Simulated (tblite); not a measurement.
C6H9FO2.
SMILES with atom numbers: `[CH3:1][O:2][C@@H:3]1[CH:4]=[CH:5][O:6][CH2:7][C@H:8]1[F:9]` (hydrogens: H10, H11, H12 on C1; H13 on C3; H14 on C4; H15 on C5; H16, H17 on C7; H18 on C8)

Geometry (GFN2-xTB, Å), atoms numbered from 1 in this order:
```
atom  x, y, z in Å
C1     2.4693   -0.5645    0.4860
O2     1.6272    0.4790    0.0528
C3     0.4562    0.0595   -0.6105
C4    -0.1227    1.2699   -1.2929
C5    -1.4174    1.5535   -1.2805
O6    -2.3929    0.7814   -0.7408
C7    -1.9791   -0.5035   -0.3389
C8    -0.6113   -0.4992    0.3446
F9    -0.3245   -1.8030    0.7018
H10    2.7481   -1.2170   -0.3503
H11    3.3596   -0.0822    0.8849
H12    2.0044   -1.1728    1.2674
H13    0.7122   -0.7262   -1.3457
H14    0.5896    1.9422   -1.7354
H15   -1.8322    2.4481   -1.7199
H16   -2.7423   -0.8812    0.3456
H17   -1.9268   -1.1676   -1.2136
H18   -0.6261    0.0899    1.2691
```

Calculated harmonic vibrations of the isolated species, GFN2-xTB (tblite), most abundant isotopes, no scaling. Against measured fundamentals such values can be off by several per cent, at times by over 20. One conformer, not necessarily the lowest.

Harmonic wavenumbers (cm⁻¹): 66.4, 97.8, 165.5, 202.8, 227.9, 303.3, 347.9, 367.5, 430.0, 490.5, 501.5, 565.0, 764.2, 777.0, 866.1, 907.3, 970.1, 1003.6, 1018.9, 1047.2, 1066.7, 1089.0, 1114.4, 1128.9, 1134.3, 1166.6, 1189.8, 1219.1, 1232.9, 1257.8, 1278.0, 1311.0, 1316.8, 1339.9, 1409.1, 1463.9, 1469.7, 1488.4, 1717.7, 2798.4, 2893.3, 2911.8, 2940.8, 2951.7, 2984.2, 3027.4, 3091.3, 3143.3.

A = 2699, B = 1374, C = 956.3 MHz; mass 132.059 u (most abundant isotopes); point group C1, symmetry number 1.

What is the zero-point energy?

½Σν̃ = 31128 cm⁻¹ = 89.00 kcal/mol.

Give the ideal-gas entropy at 298.15 K and 1 bar in the rigid-rotor, harmonic-oscillator model (classical rotation).

Translation 40.57, rotation 28.90, vibration 22.41: S = 91.9 cal/(mol K).

And Cp and H(298.15 K) − H(0)?

Cp = 34.43 cal/(mol K), of which vibrations give 26.48 (their classical limit is 48 R = 95.4); H(298.15 K) − H(0) = 6.12 kcal/mol without the zero-point energy, 3.75 from vibrations.

Which modes carry the vibrational entropy at 298.15 K?

66.4 cm⁻¹: 4.26; 97.8 cm⁻¹: 3.50; 165.5 cm⁻¹: 2.49; 202.8 cm⁻¹: 2.11; 227.9 cm⁻¹: 1.90; 303.3 cm⁻¹: 1.40 cal/(mol K); the other 42 give 6.77 together.

How do the functions run with temperature in this model?

```json
{"T (K)": "150", "S (cal/(mol K))": "73.6", "Cp (cal/(mol K))": "20.7", "H − H(0) (kcal/mol)": "2.06", "G − H(0) (kcal/mol)": "-8.98", "ln q(vib)": "1.91"}
{"T (K)": "250", "S (cal/(mol K))": "86.2", "Cp (cal/(mol K))": "29.7", "H − H(0) (kcal/mol)": "4.57", "G − H(0) (kcal/mol)": "-16.99", "ln q(vib)": "3.94"}
{"T (K)": "400", "S (cal/(mol K))": "103.4", "Cp (cal/(mol K))": "44.4", "H − H(0) (kcal/mol)": "10.14", "G − H(0) (kcal/mol)": "-31.23", "ln q(vib)": "7.15"}
{"T (K)": "600", "S (cal/(mol K))": "124.6", "Cp (cal/(mol K))": "60.2", "H − H(0) (kcal/mol)": "20.70", "G − H(0) (kcal/mol)": "-54.06", "ln q(vib)": "11.59"}
{"T (K)": "900", "S (cal/(mol K))": "152.1", "Cp (cal/(mol K))": "74.9", "H − H(0) (kcal/mol)": "41.17", "G − H(0) (kcal/mol)": "-95.69", "ln q(vib)": "18.13"}
```

q(vib) and H(0) count from the zero-point level.

What must be added to the electronic energy to get the Gibbs energy at 298.15 K and 1 bar?

ZPE + [H(298.15 K) − H(0)] − T·S = 89.00 + 6.12 − 27.39 = 67.73 kcal/mol.

Hindered rotation and anharmonicity are outside this model. Other conformers, if any are populated, would add a mixing term that is left out. The structure is chiral; the term R ln 2 for an equal mix with its mirror image is left out.

Run time: the GFN2-xTB harmonic vibrations run behind this (18 atoms in its input) took 2 s on one thread of Intel Xeon at 2.5 GHz. The host was shared, so the time is rough.
